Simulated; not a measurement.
```yaml
crystal:
  periodic: [false, false, false]
  atoms:
    - {symbol: C, position_ang: [-0.973985, -0.169256, 0.589350]}
    - {symbol: Hf, position_ang: [0.889238, 0.154683, -0.538077]}
    - {symbol: F, position_ang: [2.246587, -0.795047, 0.395500]}
    - {symbol: F, position_ang: [0.582437, -0.540085, -2.281409]}
    - {symbol: F, position_ang: [1.188136, 2.032619, -0.545027]}
    - {symbol: H, position_ang: [-0.886042, 0.199504, 1.617390]}
    - {symbol: H, position_ang: [-1.229027, -1.233666, 0.640232]}
    - {symbol: H, position_ang: [-1.817345, 0.351248, 0.122041]}
basis:
  gaussian: {orbitals: ANO-RCC-VTZP}
magnetization: {spin_polarized: true, initial_magnetization: 2}
hamiltonian: {xc: {name: RPBE}}
output: {forces: true}
```

```sh
$ dft run in.yaml --threads 2 --pin off --events-out ev --progress --plain --max-ram 22528MiB --backend cpu
```

Output, abridged:

```
Functional definition: RPBE
1986 factors; their error is unknown
mean field evaluation 1: about -419601.0851 eV, gradient 7.2e1 eV
mean field evaluation 2: about -419542.3292 eV, gradient 1.5e2 eV
mean field evaluation 4: about -419615.7149 eV, gradient 2.9e1 eV
mean field evaluation 8: about -419618.2673 eV, gradient 8.8e-1 eV
mean field evaluation 16: about -419618.2474 eV, gradient 4.8e-2 eV
mean field evaluation 32: about -419618.2479 eV, gradient 1.7e-5 eV
mean field -419618.24789819 eV, -15420.6861827945 hartree, gradient 1.2e-6 eV, S^2 2.004141; 13 other end points of the search recorded, 0 dependent functions left out
reference -419618.24798680 eV, -15420.6861860509 hartree; 55, 53 occupied and 211, 213 virtual orbitals, 1986 factors
Total energy: -419618.24798680 eV, -15420.6861860509 hartree
Relativity: scalar
Atom 0 at    -0.973985    -0.169256     0.589350 Å, force    -3.606176    -0.618763     2.247100 eV/Å
Atom 1 at     0.889238     0.154683    -0.538077 Å, force     1.701640    -0.394235     0.221380 eV/Å
Atom 2 at     2.246587    -0.795047     0.395500 Å, force     0.465348    -0.404871     0.518914 eV/Å
Atom 3 at     0.582437    -0.540085    -2.281409 Å, force    -0.377021    -0.242313    -1.714954 eV/Å
Atom 4 at     1.188136     2.032619    -0.545027 Å, force     0.266829     1.698183    -0.448601 eV/Å
Atom 5 at    -0.886042     0.199504     1.617390 Å, force     0.687522     0.390310     0.333991 eV/Å
Atom 6 at    -1.229027    -1.233666     0.640232 Å, force     0.352198    -0.884453    -0.327848 eV/Å
Atom 7 at    -1.817345     0.351248     0.122041 Å, force     0.509659     0.456141    -0.829982 eV/Å
Dipole moment:    -0.813166    -0.150972     0.511052 e Å
```

Hardware: 2 threads of an AMD EPYC 7R13 on a shared host. Wall time 5 min, peak host memory 1.9 GiB.
